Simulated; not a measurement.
Gas-phase electronic energies from the program, PBE0-D4/def2-TZVP geometries. CCSD(T)/CBS adds triple-zeta CCSD(T) − MP2 to the extrapolated MP2 energy (def2 sets, frozen cores). DFT in def2-TZVPP. B3LYP here is the variant with VWN-RPA as its local correlation; programs differ in this. For Br outer-core shells are correlated without core-valence functions, which leaves a few kJ/mol of doubt a bond. Scalar relativity is left out up to krypton. One conformer a species, not always the lowest.

`C=N[SiH](O)F` + `C=C([SiH3])Br` → `C=N[SiH](O)Br` + `C=C(F)[SiH3]`  (redistribution)

```csv
level,ΔE (kJ/mol)
ωB97X-V,75.1
B3LYP,77.5
SCS-MP2/def2-QZVPP,95.4
CCSD/CBS(def2),87.8
```

Task: What does CCSD(T)/CBS give? (Estimate.)

Result: Computed: +88.1 kJ/mol. The listed levels differ from it by -13.0, -10.6, 7.3, -0.3 kJ/mol.

Largest T1 diagnostic among the species: 0.013.

In def2-TZVPP, CCSD(T) changes the Hartree–Fock value by +8.5 kJ/mol (the triples alone add +0.3 kJ/mol) and MP2 changes it by +15.9 kJ/mol. From PBE to PBE0 (25 % exact exchange), in def2-TZVPP and without D4, ΔE moves by +3.6 kJ/mol.

CCSD(T)/CBS has its own doubt, a few kJ/mol and more with outer-core shells, so smaller differences from it don't rank the levels.

Wall-clock times of runs on species here (9 atoms): PBE0-D4/def2-TZVPP single point (4 runs), 2.3 to 7 s each on 2 to 4 threads; PBE0-D4/def2-TZVP vibrational analysis (2 runs), 94 s to 5.1 min each on 2 threads. They ran on various Arm Neoverse and Intel Xeon processors. The hosts were shared, so the times are rough. The program was a development build.
